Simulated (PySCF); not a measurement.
Someone meant to run B3LYP/def2-SVP (PySCF) on CuF, triplet, at the geometry of the source list (the multiplicity is a formal guess).

Input for PySCF:
```python
from pyscf import gto, scf, dft

mol = gto.M(
    atom='''
Cu   -0.457400   -0.377200   -0.617900
F     0.457400    0.377200    0.617900
''',
    basis='def2-svp',
    charge=0,
    spin=2,
    verbose=4,
)

mf = dft.UKS(mol)
mf.xc = 'b3lyp'
mf.grids.level = 0
mf.kernel()
mf.analyze()
```

What the program printed (banner, timings and long lists left out):

```
PySCF version 2.14.0

[INPUT] verbose = 4
[INPUT] num. atoms = 2
[INPUT] num. electrons = 38
[INPUT] charge = 0
[INPUT] spin (= nelec alpha-beta = 2S) = 2
[INPUT] symmetry False subgroup None
[INPUT] Mole.unit = angstrom
[INPUT] Symbol           X                Y                Z      unit          X                Y                Z       unit  Magmom
[...]
nuclear repulsion = 80.644040639872
number of shells = 17
number of NR pGTOs = 97
number of NR cGTOs = 45
basis = def2-svp
ecp = {}

******** <class 'pyscf.dft.uks.UKS'> ********
method = UKS
initial guess = minao
damping factor = 0
level_shift factor = 0
DIIS = <class 'pyscf.scf.diis.CDIIS'>
diis_start_cycle = 1
diis_space = 8
diis_damp = 0
SCF conv_tol = 1e-09
SCF conv_tol_grad = None
SCF max_cycles = 50
direct_scf = True
direct_scf_tol = 1e-13
number electrons alpha = 20  beta = 18
XC library pyscf.dft.libxc version 7.1.2
    S. Lehtola, C. Steigemann, M. J. T. Oliveira, and M. A. L. Marques,  SoftwareX 7, 1–5 (2018)
XC functionals = b3lyp
    P. J. Stephens, F. J. Devlin, C. F. Chabalowski, and M. J. Frisch,  J. Phys. Chem. 98, 11623 (1994)
radial grids:
    Treutler-Ahlrichs [JCP 102, 346 (1995); DOI:10.1063/1.469408] (M4) radial grids

becke partition: Becke, JCP 88, 2547 (1988); DOI:10.1063/1.454033
pruning grids: <function nwchem_prune>
grids dens level: 0
symmetrized grids: False
atomic radii adjust function: <function treutler_atomic_radii_adjust>
small_rho_cutoff = 0
Set gradient conv threshold to 3.16228e-05
tot grids = 3512
init E= -1739.64310992531

cycle= 1 E= -1739.1190470656  delta_E= 0.524  |g|= 1.64  |ddm|= 1.33
cycle= 2 E= -1734.80398463068  delta_E= 4.32  |g|= 3.34  |ddm|= 3.38

cycle= 3 E= -1739.69374078127  delta_E= -4.89  |g|= 0.881  |ddm|= 2.95

cycle= 4 E= -1739.97309410792  delta_E= -0.279  |g|= 0.18  |ddm|= 0.788

cycle= 5 E= -1739.97636524422  delta_E= -0.00327  |g|= 0.157  |ddm|= 0.21

cycle= 6 E= -1739.98275949564  delta_E= -0.00639  |g|= 0.0798  |ddm|= 0.0709

cycle= 7 E= -1739.98494622252  delta_E= -0.00219  |g|= 0.013  |ddm|= 0.0832

cycle= 8 E= -1739.98500266952  delta_E= -5.64e-05  |g|= 0.00245  |ddm|= 0.0087

cycle= 9 E= -1739.98500501041  delta_E= -2.34e-06  |g|= 0.000149  |ddm|= 0.00258

cycle= 10 E= -1739.98500503673  delta_E= -2.63e-08  |g|= 7.7e-05  |ddm|= 0.000424

cycle= 11 E= -1739.98500504926  delta_E= -1.25e-08  |g|= 3.35e-05  |ddm|= 0.000253

cycle= 12 E= -1739.9850050608  delta_E= -1.15e-08  |g|= 3.3e-05  |ddm|= 0.000271

[...]
converged SCF energy = -1739.9850050454  <S^2> = 2.0028223  2S+1 = 3.001881
Total Energy =                       -1739.985005045396747
[...]
DFT Exchange-Correlation Energy =      -77.542052515916737
**** MO energy ****
                             alpha | beta                alpha | beta
[...]
To work with the spin densities directly, `use mulliken_meta_spin()` only printing them here.

 ** Mulliken spin pop alpha/beta on meta-lowdin orthogonal AOs **
 ** Mulliken Spin Density (per AO)  **
spin_pop of  0 Cu 1s        0.00000
spin_pop of  0 Cu 2s        0.00000
spin_pop of  0 Cu 3s       -0.00000
spin_pop of  0 Cu 4s        0.80101
spin_pop of  0 Cu 5s        0.00567
spin_pop of  0 Cu 2px      -0.00000
spin_pop of  0 Cu 2py      -0.00000
spin_pop of  0 Cu 2pz      -0.00000
spin_pop of  0 Cu 3px      -0.00000
spin_pop of  0 Cu 3py      -0.00000
spin_pop of  0 Cu 3pz      -0.00001
spin_pop of  0 Cu 4px       0.01999
spin_pop of  0 Cu 4py       0.01378
spin_pop of  0 Cu 4pz       0.03652
spin_pop of  0 Cu 3dxy      0.00388
spin_pop of  0 Cu 3dyz      0.22149
spin_pop of  0 Cu 3dz^2     0.01672
spin_pop of  0 Cu 3dxz      0.16149
spin_pop of  0 Cu 3dx2-y2    0.33970
spin_pop of  0 Cu 4dxy      0.00006
spin_pop of  0 Cu 4dyz      0.00088
spin_pop of  0 Cu 4dz^2     0.00001
spin_pop of  0 Cu 4dxz      0.00075
spin_pop of  0 Cu 4dx2-y2    0.00089
spin_pop of  0 Cu 4f-3     -0.00000
spin_pop of  0 Cu 4f-2      0.00000
spin_pop of  0 Cu 4f-1      0.00000
spin_pop of  0 Cu 4f+0      0.00001
spin_pop of  0 Cu 4f+1     -0.00000
spin_pop of  0 Cu 4f+2      0.00001
spin_pop of  0 Cu 4f+3      0.00000
spin_pop of  1 F 1s       -0.00000
spin_pop of  1 F 2s        0.02313
spin_pop of  1 F 3s        0.01038
spin_pop of  1 F 2px       0.16322
spin_pop of  1 F 2py       0.14161
spin_pop of  1 F 2pz       0.03847
spin_pop of  1 F 3px      -0.00003
spin_pop of  1 F 3py      -0.00012
spin_pop of  1 F 3pz       0.00046
spin_pop of  1 F 3dxy      0.00001
spin_pop of  1 F 3dyz      0.00002
spin_pop of  1 F 3dz^2     0.00001
spin_pop of  1 F 3dxz      0.00002
spin_pop of  1 F 3dx2-y2   -0.00002
 ** Mulliken Spin Density (per atom)  **
spin density of  0 Cu =      1.62284
spin density of  1 F =      0.37716
 ** Mulliken pop alpha/beta on meta-lowdin orthogonal AOs **
 ** Mulliken pop       alpha | beta **
In total            20.00000 | 18.00000
 ** Mulliken atomic charges   ( Nelec_alpha | Nelec_beta ) **
charge of  0Cu =      0.56193  (    15.03045     13.40762 )
charge of  1F =     -0.56193  (     4.96955      4.59238 )
Dipole moment(X, Y, Z, Debye): -0.87717, -0.72361, -1.18537
```

Task: Why isn't this the intended calculation, and what should change?

Result: grids.level = 0 is too coarse. The run ends without an error, but with the wrong result: -1739.98501 Eh against -1739.99522 Eh for the correct input (6.41 kcal/mol). Signs: electrons on the grid 37.997 in place of 38.000. Mend: leave the default.
```diff
 mf.xc = 'b3lyp'
-mf.grids.level = 0
 mf.kernel()
```
